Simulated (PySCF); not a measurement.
Assigning NMR signals

Numbering as in the mapped SMILES `[CH3:1][O:2][C:3](=[O:4])[c:5]1[o:6][c:7]([SiH3:8])[cH:9][p:10]1`; H(Xn) means a hydrogen on atom n.

Theoretical values (PySCF 2.14.0 with density-fitted response routines): GIAO HF/pcSseg-1 shieldings, geometry: PBE0-D3(BJ)/def2-SVP. A single conformation, one averaged value for each set of equivalent atoms, no relativistic terms, no solvent.

Chemical shifts δ = σref − σ; 13C (σref 190.85) and 1H (σref 31.69) vs TMS, all at this level.

Problem. Assign these signals to the numbered atoms. 13C{1H} NMR (computed): δ 202.8, 174.4, 166.3, 147.4, 49.0.

Solution. 
```tsv
δ (ppm)	atoms	environment	reason
202.8	C5	substituted aromatic carbon next to the ring oxygen	–
174.4	C7	substituted aromatic carbon next to the ring oxygen	–
166.3	C3	ester carbonyl carbon	it is a carbonyl in resonance with an O or N lone pair, the region of acids, esters and amides
147.4	C9	aromatic CH	–
49.0	C1	methyl carbon bonded to O	pulled downfield by the heteroatom
```

Problem. Assign these signals to the numbered atoms. 1H NMR (300 MHz, computed): δ 7.71 (m, 1H), 4.34 (s, 3H), 3.80 (s, 3H).

Solution. 
| δ (ppm) | atoms | environment | reason |
| --- | --- | --- | --- |
| 7.71 | H(C9) | hydrogen on an aromatic CH | aromatic region |
| 4.34 | H(Si8) | hydrogen on a silicon bonded to C | – |
| 3.80 | H(C1) | hydrogen on a methyl carbon bonded to O | its carbon carries O, hence the downfield position |

Splittings by 31P in the carbon and heteronuclear signals aren't shown, as no couplings were computed. Shifts are as computed. Against solution values, carbons near 30 ppm lie about -0 ppm off and those near 130 ppm about +7 ppm. Of 1211 compounds with measured shifts, 218 miss one by over three times the rms of a fit or turn the order of signals round; such compounds aren't used in these exercises. Multiplicities follow the n + 1 count of equivalent neighbours, as no J values were calculated; m marks all less simple cases, F and P coupling included.

Timing: the HF/pcSseg-1 NMR shielding run behind this (17 atoms in its input) needed 21 s of wall time on one thread of AMD EPYC 7R43, with a peak memory of 1.1 GiB. The host was shared with other jobs.
